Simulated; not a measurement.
GaGeH6P: structure from calculated spectroscopic constants

These gas-phase data were calculated for one isomer of GaGeH6P at BLYP-D3(BJ)/def2-SVP (harmonic, unscaled wavenumbers; equilibrium rotational constants with average atomic masses):

- rotational constants: 6.638, 1.05, 0.9311 GHz
- all wavenumbers above 1500 cm⁻¹: 2298, 2071, 2051, 2029, 1884, 1864

Candidates:

(1) `[PH2][GeH2][GaH2]`, a singlet
(2) `[PH2][GaH][GeH3]`, a singlet
(3) `[GaH2][PH][GeH3]`, a singlet

Task: Assign the data to one candidate and say why.

Result: Candidate (3). 3 modes lie between 1900 and 2250 cm⁻¹, one for each Ge–H bond, while (1) has 2. 1 mode lies between 2250 and 2520 cm⁻¹, one for each P–H bond, while (2) has 2.

The same quantities for all candidates:

```tsv
	rotational constants (GHz)	wavenumbers above 1500 cm⁻¹	E above the lowest, BLYP-D3(BJ)/def2-SVP (kcal/mol)
(1)	5.306, 1.246, 1.046	2297, 2283, 2024, 2001, 1869, 1849	6.8
(2)	7.153, 1.103, 0.9734	2318, 2298, 2040, 2029, 2015, 1838	0.0
(3)	6.638, 1.05, 0.9311	2298, 2071, 2051, 2029, 1884, 1864	2.8
```

Each candidate is one conformer. Programs: an electronic-structure code.

Run times: 6 timed runs behind this (inputs of 9 atoms) took 23 to 84 s of wall time each (median 70 s), on 2 threads of Arm Neoverse V2. Launch command: `dft run input.yaml --threads 2 --pin off --max-ram 4350MiB --events-out events.jsonl --progress --plain --runs-dir runs`. The hosts were shared, so the times are rough. The program was a development build.
